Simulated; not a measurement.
Results of a calculation; reference values are marked as such.
Species: the hafnium ion Hf2+. Configuration: [Xe] 4f14 5d2.

Code: a radial shooting solver on a logarithmic mesh with Libxc functionals. Model: scalar-relativistic Kohn-Sham, PBE, spin-polarised, spherical densities, finite nucleus; open shells are filled with parallel spins first (spin-orbit coupling, left out, can overturn this in heavy ions); Fermi nuclear charge, rms radius 5.347 fm.

Energy parts (eV):
total: -410221.83
kinetic: 449323.25
electron-nucleus: -1010836.61
Hartree: 159651.89
exchange-correlation: -8360.36

Orbitals (lengths in bohr, moments of r in powers of bohr; r(90%) holds 90 % of the orbital's charge):
orbital  occ.  eigenvalue (eV)      <r^2>       <r^4>   <1/r>  r(90%)
1s down     1        -65280.49  0.0004952   6.624e-07   83.78  0.0345
1s up       1        -65280.49  0.0004952   6.624e-07   83.78  0.0345
2s up       1        -11177.29   0.007642   0.0001007   19.56   0.125
2s down     1        -11177.23   0.007642   0.0001007   19.56   0.125
2p up       3        -9818.285   0.006284  0.00007816   17.85   0.117
2p down     3        -9818.233   0.006284  0.00007816   17.85   0.117
3s up       1        -2558.371    0.04977    0.003732   7.238   0.306
3s down     1        -2558.368    0.04977    0.003732   7.238   0.306
3p up       3        -2152.190    0.05041    0.003987   6.712   0.312
3p down     3        -2152.185    0.05041    0.003987   6.712   0.312
3d up       5        -1670.888    0.04187    0.003093   6.350   0.293
3d down     5        -1670.855    0.04187    0.003093   6.350   0.293
4s up       1        -527.3922     0.2476     0.08910   3.066   0.672
4s down     1        -527.3579     0.2476     0.08909   3.066   0.673
4p up       3        -394.1001     0.2818      0.1187   2.792   0.724
4p down     3        -394.0703     0.2818      0.1187   2.792   0.724
4d up       5        -221.6910     0.3324      0.1799   2.475   0.804
4d down     5        -221.6507     0.3322      0.1795   2.476   0.804
5s up       1         -82.3359      1.457       3.155   1.169    1.64
5s down     1         -81.5710      1.442       3.086   1.175    1.63
5p up       3         -51.0698      2.047       6.517  0.9725    1.97
5p down     3         -49.9683      2.019       6.344  0.9807    1.96
4f up       7         -31.9104     0.5984      0.9760   1.914    1.15
4f down     7         -31.7273     0.5861      0.9168   1.922    1.14
6s up       0         -17.9922      9.935       144.7  0.4254    4.29
5d up       2         -17.3324      5.212       48.79  0.6108    3.28
6s down     0         -16.5055      9.907       144.3  0.4244    4.28
5d down     0         -15.7851      5.193       48.68  0.6142    3.27
6p up       0         -12.3693      15.56       353.8  0.3379    5.37

The highest occupied level is 5d up at -17.332 eV. The configuration is held as typed, so some empty levels lie below it. Summed over all electrons, <r^2> = 40.19 bohr^2, which gives a Langevin (diamagnetic) susceptibility term of -31.8 x 10^-6 cm^3/mol. For comparison, the ionisation energy in NIST's Atomic Spectra Database is 22.55 eV (theoretical). In exact Kohn-Sham theory the highest level is minus the ionisation energy, but local and semilocal functionals leave it too shallow, through self-interaction and a potential that decays too fast; potentials with the right tail come closer. Spin moment in Bohr magnetons: 2. The spin density at the nucleus is -8.725 e/bohr^3 (1s -0.011, 2s -0.450, 3s 0.171, 4s 0.452, 5s -8.888). The density falls to 0.001 e/bohr^3 at r = 3.70 bohr.

The calculation behind this needed 0.41 s (wall time) on one thread (processor not recorded).
